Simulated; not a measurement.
Molecule: CH₂F₃Ge, net charge -1, singlet state. It need not be the lowest isomer of its formula. Whether it binds its extra electron was not tested at this geometry. 
Structure (B3LYP-D3(BJ)/def2-TZVP minimum search):
```xyz
7

C      1.8955     0.3030     0.4246
Ge     0.1214     0.0060     0.0088
F     -0.8212     1.4691    -0.3133
F     -0.5772    -0.9657    -1.3285
F     -0.8284    -0.7454     1.2995
H      2.3943     0.8120    -0.4033
H      2.3896    -0.6432     0.6565
```
Charge -1, spin multiplicity 1.

Total electronic energies in hartree. Valence correlation only, unless marked. No spin-orbit coupling. Frozen are the shells of the preceding noble gas and the d and f shells that filled before the atom's block. Non-relativistic. Basis-set limits of correlation are two-point, X^-3; Hartree-Fock from the larger set. [CCSD(T)-MP2]/basis is that difference in the basis named.

| level | program | energy (Eh) |
|---|---|---|
| HF/STO-3G | unnamed code | -2384.25758 |
| HF/aug-cc-pVTZ | unnamed code | -2413.01208 |
| RI-HF/cc-pVQZ | unnamed code | -2413.03774 |
| B3LYP-D3(BJ)/def2-TZVPD | unnamed code + dftd3 | -2416.20189 |
| PBE0/6-31G* | unnamed code | -2415.07425 |
| PBE0-D3(BJ)/def2-TZVPD | unnamed code + dftd3 | -2415.55061 |
| BHLYP/def2-TZVPD | unnamed code | -2415.98706 |
| HSE06/def2-TZVPD | unnamed code | -2415.53352 |
| CAM-B3LYP-D3(BJ)/def2-TZVPD | unnamed code + dftd3 | -2416.18696 |
| CAM-B3LYP/def2-TZVPD | unnamed code | -2416.18369 |
| B2PLYP/def2-TZVPD | unnamed code | -2415.54908 |
| RI-MP2/aug-cc-pVQZ | unnamed code | -2414.21284 |
| SCS-MP2/STO-3G | unnamed code | -2384.38214 |
| SCS-MP2/cc-pVDZ | unnamed code | -2413.57458 |
| SCS-MP2/cc-pVTZ | unnamed code | -2414.03577 |
| SCS-MP2/aug-cc-pVQZ | unnamed code | -2414.19514 |
| CCSD/aug-cc-pVDZ | unnamed code | -2413.74765 |
| CCSD/aug-cc-pVTZ | unnamed code | -2414.11022 |
| CCSD/aug-cc-pVQZ | unnamed code | -2414.20840 |
| CCSD/cc-pVQZ | unnamed code | -2414.19269 |
| CCSD(T)/cc-pVTZ | unnamed code | -2414.10328 |
| RI-MP2/CBS(aug-cc-pVTZ,aug-cc-pVQZ)+[CCSD(T)-MP2]/aug-cc-pVDZ | unnamed code | -2414.3104 |
| CCSD(T)/CBS(aug-cc-pVTZ,aug-cc-pVQZ) | unnamed code | -2414.3056 |

Totals of different functionals don't rank their quality; only differences between species are comparable.
